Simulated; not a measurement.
Gas-phase electronic energies from the program, PBE0-D4/def2-TZVP geometries. CCSD(T)/CBS adds triple-zeta CCSD(T) − MP2 to the extrapolated MP2 energy (def2 sets, frozen cores). DFT in def2-TZVPP. B3LYP here is the variant with VWN-RPA as its local correlation; programs differ in this. Each species was taken in one conformer, which may not be the lowest.

Reaction (isomerisation): `CS[Si]O[SiH3]` → `[SiH3]S[SiH]1CO1`

```
             level  ΔE (kcal/mol)  difference from CCSD(T)/CBS
            PBE-D4           27.3                         -3.3
         r2SCAN-D4           26.5                         -4.1
           PBE0-D4           27.3                         -3.3
          B3LYP-D4           33.7                          3.1
           ωB97X-V           27.6                         -3.0
           ωB97M-V           31.6                          1.0
            B2PLYP           32.3                          1.7
               PBE           27.1                         -3.5
            r2SCAN           26.4                         -4.2
              PBE0           27.2                         -3.4
             B3LYP           33.5                          2.9
     HF/def2-TZVPP           36.0                          5.4
    MP2/def2-TZVPP           29.0                         -1.6
SCS-MP2/def2-TZVPP           30.4                         -0.2
   CCSD/def2-TZVPP           32.0                          1.4
CCSD(T)/def2-TZVPP           31.2                          0.6
     HF/def2-QZVPP           36.1                          5.5
    MP2/def2-QZVPP           28.8                         -1.8
SCS-MP2/def2-QZVPP           30.1                         -0.5
      HF/CBS(def2)           36.1                          5.5
     MP2/CBS(def2)           28.5                         -2.1
    CCSD/CBS(def2)           31.5                          0.9
       CCSD(T)/CBS           30.6                            0
```

Largest T1 diagnostic among the species: 0.014.

In def2-TZVPP, CCSD(T) changes the Hartree–Fock value by −4.8 kcal/mol (the triples alone add −0.9 kcal/mol) and MP2 changes it by −6.9 kcal/mol.

CCSD(T)/CBS has its own doubt, a few kJ/mol and more with outer-core shells, so smaller differences from it don't rank the levels.

Wall times of runs on species here (11 atoms): PBE-D4/def2-TZVPP single point (2 runs), 2.1 to 2.2 s each; r2SCAN-D4/def2-TZVPP single point (2 runs), 3.3 to 3.4 s each; B97M-V/def2-TZVPP single point, 6 s; wB97M-V/def2-TZVPP single point (2 runs), 8 to 8.5 s each; PBE0-D4/def2-TZVP relaxation (2 runs), 46 to 76 s each; PBE0-D4/def2-TZVP vibrational analysis, 2.1 min. They ran on 4 threads of Intel Xeon Platinum 8488C. The hosts were shared, so the times are rough. The program was a development build.
